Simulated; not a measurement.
Correlation energies from several functionals, in hartree. Species: In+ [Kr] 4d10 5s2; Yb59+ [Ne] 3s1; Si4+ [Ne]; Sn3+ [Kr] 4d10 5s1; He [He]. Method: non-relativistic Kohn-Sham, exchange-only LDA, spin-polarised, spherical densities, point nucleus; computed with a radial shooting solver on a logarithmic mesh with Libxc functionals. Every spin shell is full or empty, so the densities are truly spherical. Functionals are evaluated on that one density, not self-consistently.

functional      In+     Yb59+      Si4+     Sn3+         He
PW92        -4.6129   -1.4836  -0.87605  -4.6186   -0.11055
VWN5        -4.6330   -1.4875  -0.88057  -4.6392   -0.11092
PZ          -4.6112   -1.4886  -0.87339  -4.6163   -0.11039
Chachiyo    -4.5519   -1.4755  -0.86126  -4.5592   -0.10753
PBEsol      -2.9051  -0.56243  -0.45924  -2.9005  -0.051251
LYP         -2.4516  -0.56395  -0.42882  -2.4343  -0.043400
P86         -2.9088  -0.92735  -0.44326  -2.9018  -0.042864
PW91        -2.7726  -0.59175  -0.43287  -2.7747  -0.044591
AM05        -4.2951   -1.3448  -0.79092  -4.3060  -0.096127
OP (B88)    -2.3787  -0.54010  -0.43374  -2.3720  -0.050542
TPSS        -2.5679  -0.46776  -0.39252  -2.5654  -0.042074
revTPSS     -2.5994  -0.47301  -0.40135  -2.5932  -0.045208
r2SCAN      -2.5845  -0.47983  -0.38190  -2.5669  -0.037539
B95         -3.1283  -0.79983  -0.46902  -3.1423  -0.041166

Time and hardware: 5 timed runs behind this needed 0.09 to 0.3 s of wall time each (median 0.13 s), on one thread (processor not recorded).
